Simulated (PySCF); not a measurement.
# How methods differ on the ionisation energy of Am

Am [Rn] 5f7 7s2 [5f5/2^6 5f7/2^1, M_J = 7/2] → Am⁺ [Rn] 5f7 7s1 [5f5/2^6 5f7/2^1 7s1/2^1, M_J = 4], as a difference of total energies. Computed with PySCF 2.14 in dyall-v2z, with the two-component X2C-1e Hamiltonian. Correlated levels: [Kr] 4d10 4f14 frozen; the 180 highest virtual spinors dropped. "Screened" scales the spin-orbit matrix elements by Boettger's factors to mimic the two-electron term; Breit and QED terms are absent.

| method | ionisation energy (eV) | error (eV) |
| --- | --- | --- |
| GHF (spin-free) | 4.797 | -1.177 |
| GMP2 (spin-free) | 5.926 | -0.048 |
| GHF (screened spin-orbit) | 4.814 | -1.160 |
| GMP2 (screened spin-orbit) | 5.950 | -0.024 |

Reference: 5.974 eV (measured; NIST Atomic Spectra Database, ionization energies).

The labels give the starting determinants; with spin-orbit coupling the two ends relaxed to ⟨J²⟩ = 15.77, ⟨L²⟩ = 0.75, ⟨S²⟩ = 15.52 and ⟨J²⟩ = 20.01, ⟨L²⟩ = 0.73, ⟨S²⟩ = 19.70.
